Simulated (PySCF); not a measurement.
Lowest singlet excitation (eV) of eight silicon and germanium compounds: TDA-PBE beside TDA-ωB97X, computed with PySCF for isolated molecules in the bases named; differences from unrounded values. The eight are the first of their class met in an unordered collection, after screening for sound electronic states; none was chosen by its value. Each molecule has one DFT geometry for both levels.

```csv
molecule,basis,TDA-ωB97X,TDA-PBE,difference
"CH₅FO₂Si₂, SMILES O=C(O)[Si@@H](F)[SiH3]",def2-SVPD,5.25,4.89,-0.36
"C3H14Si3, SMILES C([C@H]([SiH2][SiH3])C)[SiH3]",def2-SVPD,7.37,6.34,-1.03
"CH8FNSi2, SMILES [SiH2]([SiH2]CN)F",def2-SVPD,6.05,4.06,-1.99
"Si(OH)3(SH) (H₄O₃SSi), SMILES O[Si](O)(O)S",def2-SVPD,6.46,5.42,-1.05
"silyloxysilylmethanol (CH8O2Si2), SMILES OC[SiH2]O[SiH3]",def2-SVPD,6.60,5.09,-1.51
"C2H10ClNSi2, SMILES C[Si@H](Cl)[C@H](N)[SiH3]",def2-SVPD,6.39,5.03,-1.36
"C₄H₁₀Si₂, SMILES C#C[SiH2][SiH2]CC",def2-SVPD,5.96,5.51,-0.45
"cyclobutylmethylsilane (C₅H₁₂Si), SMILES [SiH3]CC1CCC1",def2-SVPD,8.28,6.74,-1.54
```

TDA-PBE lies below TDA-ωB97X in 8 and above it in 0 of the eight; the mean signed difference is -1.16 and the largest -1.99 eV.
